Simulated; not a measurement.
Consider the redistribution: `O[SiH](Cl)O[SiH2]Cl` + `C=C[N]([GeH3])[SiH2]Cl` → `C=CN([SiH2]Cl)[SiH2]Cl` + `O[SiH](Cl)[O][GeH3]`.

Program: an electronic-structure code. Geometries: PBE0-D4/def2-TZVP. ΔE: electronic, gas phase. CCSD(T)/CBS adds triple-zeta CCSD(T) − MP2 to the extrapolated MP2 energy (def2 sets, frozen cores). Functionals use def2-TZVPP. For Ge outer-core shells are correlated without core-valence functions, which leaves a few kJ/mol of doubt a bond. Scalar relativity is left out up to krypton. Each species was taken in one conformer, which may not be the lowest.

```
                 species  PBE energy (Eh)
   `O[SiH](Cl)O[SiH2]Cl`      -1651.77298
`C=C[N]([GeH3])[SiH2]Cl`      -2961.76464
`C=CN([SiH2]Cl)[SiH2]Cl`      -1633.93266
   `O[SiH](Cl)[O][GeH3]`      -2979.59335
```

Question: Work out ΔE.

Answer: ΔE = (-1633.93266) + (-2979.59335) − (-1651.77298) − (-2961.76464) = 0.01161 Eh = +30.5 kJ/mol. CCSD(T)/CBS gives +35.8 kJ/mol.

Largest T1 diagnostic among the species: 0.012.

Wall-clock time of a run on species here: PBE0-D4/def2-TZVP vibrational analysis, 1.9 min. It ran on one NVIDIA H100 GPU, with 3 threads (processor not recorded). Shared GPU; development build.
